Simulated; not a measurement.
Hg2+, configuration [Xe] 4f14 5d10. Calculated with a radial shooting solver on a logarithmic mesh with Libxc functionals: Dirac Kohn-Sham, B86b exchange with PBE correlation, spin-unpolarised, spherical densities, finite nucleus; Fermi nuclear charge, rms radius 5.4648 fm.

Unscreened Slater integrals over Kohn-Sham orbitals (hartree). Large and small components are both included. Empty in this configuration: 6s1/2.

\begin{tabular}{lr}
integral & value \\ \hline
F0(5d5/2,5d5/2) & 0.61823 \\
F2(5d5/2,5d5/2) & 0.31917 \\
F4(5d5/2,5d5/2) & 0.21095 \\
F0(5d5/2,5d3/2) & 0.62947 \\
F2(5d5/2,5d3/2) & 0.32492 \\
G2(5d5/2,5d3/2) & 0.32444 \\
G4(5d5/2,5d3/2) & 0.21462 \\
F0(5d5/2,5p3/2) & 0.70377 \\
F2(5d5/2,5p3/2) & 0.34890 \\
G1(5d5/2,5p3/2) & 0.42326 \\
G3(5d5/2,5p3/2) & 0.26165 \\
F0(5d5/2,5p1/2) & 0.72378 \\
G3(5d5/2,5p1/2) & 0.23841 \\
F0(5d5/2,6s1/2) & 0.44414 \\
G2(5d5/2,6s1/2) & 0.10971 \\
F0(5d3/2,5d3/2) & 0.64142 \\
F2(5d3/2,5d3/2) & 0.33167 \\
F0(5d3/2,5p3/2) & 0.72100 \\
F2(5d3/2,5p3/2) & 0.36301 \\
G1(5d3/2,5p3/2) & 0.44785 \\
G3(5d3/2,5p3/2) & 0.27697 \\
F0(5d3/2,5p1/2) & 0.74289 \\
G1(5d3/2,5p1/2) & 0.41384 \\
F0(5d3/2,6s1/2) & 0.44750 \\
G2(5d3/2,6s1/2) & 0.10076 \\
F0(5p3/2,5p3/2) & 0.84180 \\
F2(5p3/2,5p3/2) & 0.45314 \\
F0(5p3/2,5p1/2) & 0.87947 \\
G2(5p3/2,5p1/2) & 0.45993 \\
F0(5p3/2,6s1/2) & 0.46737 \\
G1(5p3/2,6s1/2) & 0.039101 \\
F0(5p1/2,5p1/2) & 0.92471 \\
F0(5p1/2,6s1/2) & 0.47234 \\
G1(5p1/2,6s1/2) & 0.029981 \\
F0(6s1/2,6s1/2) & 0.37922 \\
\end{tabular}

Cost: the calculation behind this took 0.13 s (wall time) on one thread (processor not recorded).
